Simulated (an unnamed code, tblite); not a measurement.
Spin states of the cluster MgC4⁺, each relaxed with PBE0-D4/def2-SVP in the unnamed code. Electronic energies in the gas phase.

The xTB rows come from tblite. LC-ωPBE has ω = 0.4 bohr⁻¹. Correlated methods freeze 5 core orbitals; core or outer-core shells of Mg are correlated, in sets that lack core-valence functions. The structure comes from a short search, and lower isomers may exist.

Doublet geometry (C∞v within 0.1 Å):

| atom | x (Å) | y (Å) | z (Å) |
| --- | --- | --- | --- |
| Mg1 | -2.940 | 0.301 | -0.873 |
| C2 | 2.553 | -0.260 | 0.760 |
| C3 | -1.089 | 0.111 | -0.324 |
| C4 | 0.087 | -0.009 | 0.025 |
| C5 | 1.388 | -0.142 | 0.412 |

Quartet geometry (C∞v within 0.1 Å):

Cartesian coordinates in Å:
```
Mg 2.345 2.121 1.077
C -1.931 -1.747 -0.886
C 0.766 0.693 0.351
C -0.123 -0.111 -0.057
C -1.057 -0.956 -0.485
```

⟨S²⟩: doublet 0.84 at PBE0-D4/def2-TZVP (pure 0.75), quartet 3.80 at PBE0-D4/def2-TZVP (pure 3.75).

Run but left out: HF/STO-3G, HF/def2-TZVP, HF/def2-TZVPP, B2PLYP/def2-TZVP, MP2/def2-TZVP, MP2/def2-TZVPP, CCSD/def2-TZVPP, CCSD(T)/def2-TZVPP (doublet: ⟨S²⟩ 0.95 to 1.80, where a pure state has 0.75).

Only these spin states were relaxed.

```json
{"level": "GFN1-xTB", "quartet − doublet (kcal/mol)": "28.0", "lowest of these": "doublet", "remarks": "–"}
{"level": "GFN2-xTB", "quartet − doublet (kcal/mol)": "44.2", "lowest of these": "doublet", "remarks": "–"}
{"level": "PBE-D4/def2-TZVP", "quartet − doublet (kcal/mol)": "27.2", "lowest of these": "doublet", "remarks": "–"}
{"level": "r2SCAN-D4/def2-TZVP", "quartet − doublet (kcal/mol)": "28.4", "lowest of these": "doublet", "remarks": "spin-contaminated (⟨S²⟩ 0.87) (doublet)"}
{"level": "B97M-V/def2-TZVP", "quartet − doublet (kcal/mol)": "22.0", "lowest of these": "doublet", "remarks": "–"}
{"level": "PBE0-D4/def2-TZVP", "quartet − doublet (kcal/mol)": "27.9", "lowest of these": "doublet", "remarks": "spin-contaminated (⟨S²⟩ 0.84) (doublet)"}
{"level": "r2SCAN0-D4/def2-TZVP", "quartet − doublet (kcal/mol)": "29.0", "lowest of these": "doublet", "remarks": "spin-contaminated (⟨S²⟩ 0.94) (doublet)"}
{"level": "BHLYP-D4/def2-TZVP", "quartet − doublet (kcal/mol)": "20.7", "lowest of these": "doublet", "remarks": "spin-contaminated (⟨S²⟩ 0.87) (doublet)"}
{"level": "LC-ωPBE/def2-TZVP", "quartet − doublet (kcal/mol)": "32.2", "lowest of these": "doublet", "remarks": "spin-contaminated (⟨S²⟩ 0.88) (doublet), spin-contaminated (⟨S²⟩ 3.87) (quartet)"}
{"level": "RPA@PBE/def2-TZVP", "quartet − doublet (kcal/mol)": "20.1", "lowest of these": "doublet", "remarks": "–"}
```

Change of the quartet − doublet gap on mixing in exact exchange, in kcal/mol: PBE to PBE0 (25 % exact exchange) 0.7; r2SCAN to r2SCAN0 (25 % exact exchange) 0.6.

The xTB methods have no spin-polarisation term.

Run times (inputs of 5 atoms), on Arm Neoverse V1, for example: BHLYP-D4/def2-TZVP single point in the unnamed code (2 runs), 6 s each on 4 threads; PBE0-D4/def2-TZVP single point in the unnamed code (2 runs), 2.5 to 9.5 s each on 4 threads; r2SCAN-D4/def2-TZVP single point in the unnamed code (2 runs), 4.4 to 24 s each on 4 threads; r2SCAN0-D4/def2-TZVP single point in the unnamed code (2 runs), 5.5 to 36 s each on 4 threads; PBE0-D4/def2-SVP relaxation in the unnamed code (2 runs), 8 to 64 s each on 4 threads. The times give a sense of scale, and aren't a controlled comparison. The hosts were shared with other jobs. The unnamed code was a development build.
